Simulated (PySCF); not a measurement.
## Polarisability and C₆ of Rn⁵⁸⁺ (radon, charge +58)

[Ar] 3d10, closed-shell 1S. Computed with PySCF 2.14 in an uncontracted even-tempered set (16 s from 16 bohr⁻², ratio 2.5; 10 p from 20 bohr⁻², ratio 2.5; 7 d from 20 bohr⁻², ratio 2.5; 4 f from 84 bohr⁻², ratio 2.7; 3 g from 130 bohr⁻², ratio 2.7), with no relativity, point nucleus. Coupled (time-dependent) response in atomic units; α is the mean over directions.

```
method  mean α (bohr³)  C₆ (like pair)      S(−4)
   UHF       0.0007510       7.170e-05  3.008e-08
  PBE0       0.0007549       7.212e-05  3.057e-08
```

S(−4) is the Cauchy moment in α(ω) = α(0) + S(−4) ω² + …

α(iu) at PBE0:

```
u (hartree)  α(iu) (bohr³)
          0      0.0007549
       20.0      0.0007429
       40.0      0.0007096
       80.0      0.0006056
        120      0.0004925
        160      0.0003945
        200      0.0003164
        300      0.0001909
        400      0.0001245
        600      6.378e-05
       1000      2.564e-05
```

For an ion, C₆ is the dispersion term alone; charge-induced terms of lower order in 1/R come first.

A non-relativistic calculation at this Z misses sizeable relativistic shifts. Spin-orbit coupling, which splits the p, d and f shells strongly at this Z, is absent.
